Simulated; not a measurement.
Q: Neutral neptunium, configuration [Rn] 5f4 6d1 7s2. Method: scalar-relativistic Kohn-Sham, LB94 model potential, spin-polarised, spherical densities, finite nucleus; open shells are filled with parallel spins first (spin-orbit coupling, left out, can overturn this in heavy ions); Fermi nuclear charge, rms radius 5.7436 fm; computed with a radial shooting solver on a logarithmic mesh with Libxc functionals. Some entries of the table are withheld. Estimate them.

| orbital | occ. | eigenvalue (eV) | <1/r> (bohr^-1) | r(max) (bohr) |
|---|---|---|---|---|
| 1s down | 1 | -119390.0 | 125.1 | 0.007964 |
| 1s up | 1 | -119390.0 | 125.1 | 0.007964 |
| 2s down | 1 | -22443.11 | 29.51 | 0.04746 |
| 2s up | 1 | -22443.10 | 29.51 | 0.04746 |
| 2p down | 3 | -18594.04 | 24.53 | 0.04067 |
| 2p up | 3 | -18594.03 | 24.53 | 0.04067 |
| 3s up | 1 | -5698.601 | 10.86 | 0.1345 |
| 3s down | 1 | -5698.498 | 10.86 | 0.1345 |
| 3p up | 3 | -4632.758 | 9.471 | 0.1374 |
| 3p down | 3 | -4632.629 | 9.471 | 0.1374 |
| 3d up | 5 | -3718.958 | 8.781 | 0.1124 |
| 3d down | 5 | -3718.872 | 8.781 | 0.1124 |
| 4s up | 1 | -1466.687 | 4.734 | 0.2995 |
| 4s down | 1 | -1466.345 | 4.733 | 0.2995 |
| 4p up | 3 | -1119.806 | 4.156 | 0.3207 |
| 4p down | 3 | -1119.561 | 4.155 | 0.3207 |
| 4d up | 5 | -773.8201 | 3.760 | 0.3238 |
| 4d down | 5 | -773.6161 | 3.758 | 0.3239 |
| 4f up | 7 | -408.8069 | 3.426 | 0.2803 |
| 4f down | 7 | -408.5695 | 3.425 | 0.2803 |
| 5s down | 1 | -332.2702 | 2.163 | 0.6183 |
| 5s up | 1 | -332.1541 | 2.161 | 0.6184 |
| 5p up | 3 | -223.2823 | 1.855 | 0.6890 |
| 5p down | 3 | -223.1749 | 1.858 | 0.6886 |
| 5d up | 5 | -110.4469 | 1.539 | 0.7792 |
| 5d down | 5 | -109.9690 | 1.545 | 0.7780 |
| 6s up | 1 | -55.4843 | 0.9300 | 1.307 |
| 6s down | 1 | -53.9633 | 0.9306 | 1.305 |
| 6p up | 3 | -28.9476 | 0.7350 | 1.569 |
| 6p down | 3 | -27.5101 | 0.7312 | 1.571 |
| 5f up | 4 | -9.6907 | 0.9809 | 1.011 |
| 5f down | 0 | -8.5339 | 0.9876 | 1.003 |
| 7s up | 1 | -7.8162 | (1) | 3.236 |
| 7s down | 1 | -7.0372 | (2) | 3.271 |
| 6d up | 1 | -6.2577 | 0.4402 | (3) |
| 6d down | 0 | -5.2755 | 0.4261 | (4) |

A: 
(1) 7s up <1/r> (bohr^-1): 0.3361
(2) 7s down <1/r> (bohr^-1): 0.3280
(3) 6d up r(max) (bohr): 2.275
(4) 6d down r(max) (bohr): 2.304

The run behind this needed 6.9 s of wall time on one thread (processor not recorded).
